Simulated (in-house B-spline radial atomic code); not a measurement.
Whole-atom quantities along the 50-electron series, configuration 1s2 2s2 2p6 3s2 3p6 3d10 4s2 4p6 4d10 4f5/2(4). Breit and QED terms are first order and not part of the total energy; the density at the nucleus is averaged over the nuclear charge. Computed with a radial B-spline atomic code at the basis-set limit: Dirac-Hartree-Fock, jj configuration that fills j = l - 1/2 first, finite nuclei.

For ions that NIST doesn't list, the configuration is carried over from the isoelectronic series.

```tsv
ion	Z	E/Z² (Eh)	Σ<r²> (bohr²)	n(0)/Z³ (bohr⁻³)	Lamb diamagnetic shielding (ppm)	repulsion over attraction	Breit energy (eV)	vacuum polarisation (eV)
No52+	102	-3.3539	2.2174	11.637	15343.1	0.081602	1430.43	-409.5
Lr53+	103	-3.3712	2.1544	12.236	15627.7	0.080495	1483.35	-436.41
Rf54+	104	-3.3888	2.0938	12.941	15920.2	0.07939	1538.03	-465.49
Db55+	105	-3.4066	2.0356	13.694	16220.2	0.07829	1594.48	-496.64
Sg56+	106	-3.4247	1.9795	14.502	16528.1	0.077196	1652.78	-530.02
Bh57+	107	-3.443	1.9256	15.368	16844.4	0.076106	1713	-565.82
Hs58+	108	-3.4617	1.8737	16.327	17170.1	0.075019	1775.26	-604.4
Mt59+	109	-3.4805	1.8237	17.212	17503.1	0.073944	1839.44	-645
Ds60+	110	-3.4997	1.7754	18.207	17846.6	0.072869	1905.83	-688.83
Rg61+	111	-3.5193	1.7289	19.364	18202	0.071793	1974.6	-736.46
Cn62+	112	-3.5391	1.6841	20.549	18567.7	0.070722	2045.67	-787.32
Fl64+	114	-3.5801	1.5989	23.21	19335.7	0.068584	2195.43	-901.05
Mc65+	115	-3.6012	1.5585	24.756	19740.5	0.067514	2274.45	-965.01
Lv66+	116	-3.6228	1.5195	26.342	20158.4	0.066448	2356.24	-1033.39
Ts67+	117	-3.6448	1.4817	28.109	20592.6	0.06538	2441.15	-1107.6
Og68+	118	-3.6674	1.4451	30.016	21043.2	0.064311	2529.27	-1187.74
```

(1) With what power of Z does the column «vacuum polarisation (eV)» change over this range?

Answers

(1) A fit of the logarithm of its size against log Z from Z = 102 to 118 has slope 7.31.

Time and hardware: 16 timed runs behind this took 0.42 to 1.3 s of wall time each (median 0.67 s), on one thread (processor not recorded).
